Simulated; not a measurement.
Kohn–Sham single points on `CB(O)[SiH2]O`.

```yaml
crystal:
  periodic: [false, false, false]
  atoms:
    - {symbol: C, position_ang: [-1.857194, 0.729546, -0.213603]}
    - {symbol: B, position_ang: [-0.371557, 0.315201, -0.458194]}
    - {symbol: O, position_ang: [0.210528, 0.605137, -1.647858]}
    - {symbol: Si, position_ang: [0.859002, -0.648596, 0.845156]}
    - {symbol: O, position_ang: [2.247651, -0.745426, -0.077797]}
    - {symbol: H, position_ang: [-1.930401, 1.397890, 0.651927]}
    - {symbol: H, position_ang: [-2.305896, 1.227333, -1.076313]}
    - {symbol: H, position_ang: [-2.465347, -0.145553, 0.041382]}
    - {symbol: H, position_ang: [1.127968, 0.304960, -1.687358]}
    - {symbol: H, position_ang: [0.406064, -2.014455, 1.249487]}
    - {symbol: H, position_ang: [1.130212, 0.084543, 2.119158]}
    - {symbol: H, position_ang: [3.025971, -1.165680, 0.288013]}
basis:
  gaussian: {orbitals: def2-TZVPP}
hamiltonian: {xc: {name: wB97M-V}}
output: {forces: true, orbitals: {seedname: orbitals}}
```

```sh
$ dft run in.yaml --threads 4 --pin off --events-out ev --progress --plain --max-ram 10444MiB
```

Output, abridged:

```
Functional definition: wB97M-V
1355 factors; their error is unknown
338 factors; integrals over basis functions are off by at most 1.1e-5 eV
mean field evaluation 1: about -13793.0715 eV, gradient 6.9e1 eV
mean field evaluation 2: about -13792.6506 eV, gradient 7.4e1 eV
mean field evaluation 4: about -13801.5610 eV, gradient 2.3e0 eV
mean field evaluation 8: about -13801.5821 eV, gradient 2.3e-1 eV
mean field evaluation 16: about -13801.5819 eV, gradient 1.8e-4 eV
mean field -13801.58191606 eV, -507.1987803669 hartree, gradient 5.8e-5 eV, S^2 0.000000; 0 other end points of the search recorded, 0 dependent functions left out
reference -13801.58197127 eV, -507.1987823961 hartree; 24, 24 occupied and 240, 240 virtual orbitals, 1355 factors
Total energy: -13801.58197127 eV, -507.1987823961 hartree
Atom 0 at    -1.857194     0.729546    -0.213603 Å, force    -0.125770     0.033802     0.028005 eV/Å
Atom 1 at    -0.371557     0.315201    -0.458194 Å, force     0.026874    -0.080084     0.169781 eV/Å
Atom 2 at     0.210528     0.605137    -1.647858 Å, force     0.130328    -0.000457    -0.107311 eV/Å
Atom 3 at     0.859002    -0.648596     0.845156 Å, force    -0.166136    -0.017373     0.179966 eV/Å
Atom 4 at     2.247651    -0.745426    -0.077797 Å, force     0.104712    -0.025749    -0.024738 eV/Å
Atom 5 at    -1.930401     1.397890     0.651927 Å, force     0.007389    -0.042170    -0.061196 eV/Å
Atom 6 at    -2.305896     1.227333    -1.076313 Å, force     0.037538    -0.036977     0.060440 eV/Å
Atom 7 at    -2.465347    -0.145553     0.041382 Å, force     0.041947     0.057134    -0.022264 eV/Å
Atom 8 at     1.127968     0.304960    -1.687358 Å, force    -0.061134     0.024271    -0.008353 eV/Å
Atom 9 at     0.406064    -2.014455     1.249487 Å, force     0.050952     0.150120    -0.044173 eV/Å
Atom 10 at     1.130212     0.084543     2.119158 Å, force    -0.028687    -0.081128    -0.140063 eV/Å
Atom 11 at     3.025971    -1.165680     0.288013 Å, force    -0.018013     0.018611    -0.030095 eV/Å
Dipole moment:     0.240950    -0.158102     0.182970 e Å
```

It took 12 s on 4 threads of an Arm Neoverse V1 on a shared host, with 0.92 GiB of host memory at the peak.

Changing it to `hamiltonian: {xc: lda}` and no forces (abridged; 1.4 s):

```
Functional definition: SPW92
mean field evaluation 16: about -13724.9863 eV, gradient 2.8e-4 eV
mean field -13724.98630185 eV, -504.3839434632 hartree, gradient 4.4e-5 eV, S^2 0.000000
Total energy: -13724.98634564 eV, -504.3839450725 hartree
```

Changing it to `hamiltonian: {xc: pbe, dispersion: d4}` (abridged; 2.7 s):

```
Functional definition: PBE
mean field evaluation 16: about -13793.2095 eV, gradient 7.1e-3 eV
mean field -13793.20949475 eV, -506.8910995590 hartree, gradient 1.4e-5 eV, S^2 0.000000
Total energy: -13793.43289603 eV, -506.8993094046 hartree
Atom 0 force     0.112113    -0.024494    -0.035289 eV/Å
Atom 1 force    -0.124222    -0.115456     0.382060 eV/Å
Atom 2 force    -0.232533     0.262311    -0.441385 eV/Å
Atom 3 force    -0.326852     0.059526     0.128677 eV/Å
Atom 4 force     0.044991     0.173172    -0.454977 eV/Å
Atom 5 force    -0.029020     0.121340     0.167669 eV/Å
Atom 6 force    -0.101661     0.101911    -0.167099 eV/Å
Atom 7 force    -0.125154    -0.157779     0.057098 eV/Å
Atom 8 force     0.455946    -0.151400    -0.014928 eV/Å
Atom 9 force    -0.063627    -0.152448     0.059508 eV/Å
Atom 10 force     0.016699     0.079784     0.155740 eV/Å
Atom 11 force     0.373319    -0.196467     0.162927 eV/Å
Dipole moment:     0.236357    -0.141244     0.146250 e Å
```

The same input with `hamiltonian: {xc: {name: B2PLYP}}` and no forces (abridged; 5.5 s):

```
Functional definition: B2PLYP
mean field evaluation 16: about -13789.0194 eV, gradient 1.4e-4 eV
mean field -13789.01935839 eV, -506.7371148877 hartree, gradient 4.8e-6 eV, S^2 0.000000
9 core orbitals not correlated: weight in the atoms' cores, before any rotation towards them, 1.000 or more for the frozen orbitals, at most 0.000 for the correlated occupied ones
second order -28.96249119 eV of doubles, -0.00000000 eV of singles
Total energy: -13796.83941428 eV, -507.0244966411 hartree
```

The same input with `hamiltonian: {xc: {name: B3LYP}, dispersion: d4}` (abridged; 4.7 s):

```
Functional definition: B3LYP
mean field evaluation 16: about -13805.4362 eV, gradient 3.5e-4 eV
mean field -13805.43619164 eV, -507.3404223821 hartree, gradient 4.4e-5 eV, S^2 0.000000
Total energy: -13805.79526477 eV, -507.3536180762 hartree
Atom 0 force    -0.073014     0.017326     0.023382 eV/Å
Atom 1 force    -0.031784    -0.037996     0.116435 eV/Å
Atom 2 force     0.081078     0.013330    -0.099854 eV/Å
Atom 3 force    -0.156277    -0.020548     0.179584 eV/Å
Atom 4 force     0.103539    -0.021406    -0.034192 eV/Å
Atom 5 force    -0.012164    -0.018303    -0.035173 eV/Å
Atom 6 force     0.005197    -0.018817     0.042761 eV/Å
Atom 7 force     0.007935     0.038146    -0.013437 eV/Å
Atom 8 force     0.011983     0.021030    -0.061533 eV/Å
Atom 9 force     0.023248     0.076476    -0.020920 eV/Å
Atom 10 force    -0.017056    -0.040781    -0.069564 eV/Å
Atom 11 force     0.057313    -0.008458    -0.027489 eV/Å
Dipole moment:     0.237003    -0.158264     0.186649 e Å
```

Changing it to `hamiltonian: {xc: {name: BLYP}, dispersion: d4}` and no forces (abridged; 2.3 s):

```
Functional definition: BLYP
mean field evaluation 16: about -13802.6237 eV, gradient 2.2e-4 eV
mean field -13802.62372571 eV, -507.2370661653 hartree, gradient 3.4e-5 eV, S^2 0.000000
Total energy: -13803.11567429 eV, -507.2551449422 hartree
```

B3LYP takes the VWN-RPA correlation (the form of Gaussian; ORCA's B3LYP/G).
